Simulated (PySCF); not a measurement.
Someone meant to run TPSS/cc-pVDZ (PySCF) on HP (SMILES [PH]), triplet, geometry from GFN2-xTB.

Here is a job for PySCF.
```python
from pyscf import gto, scf, dft

mol = gto.Mole()
mol.atom = '''
    P    -0.00000000   -0.00000000   -0.08743423
    H     0.00000000    0.00000000    1.31151351
'''
mol.basis = 'cc-pvdz'
mol.spin = 2
mol.verbose = 3
mol.build()

mf = dft.UKS(mol)
mf.xc = 'tpss,lyp'
mf.kernel()
```

What the program printed (banner, timings and long lists left out):

```
converged SCF energy = -341.93492095796  <S^2> = 2.0060572  2S+1 = 3.0040354
```

**Question.** Find the mistake and give the fix.

**Answer.** The correlation part of another functional was typed. The run ends without an error, but with the wrong result: -341.93492 Eh against -341.90038 Eh for the correct input (-21.67 kcal/mol). Signs: functional in use tpss,lyp in place of tpss. Mend: 'tpss'.
```diff
 mf = dft.UKS(mol)
-mf.xc = 'tpss,lyp'
+mf.xc = 'tpss'
 mf.kernel()
```
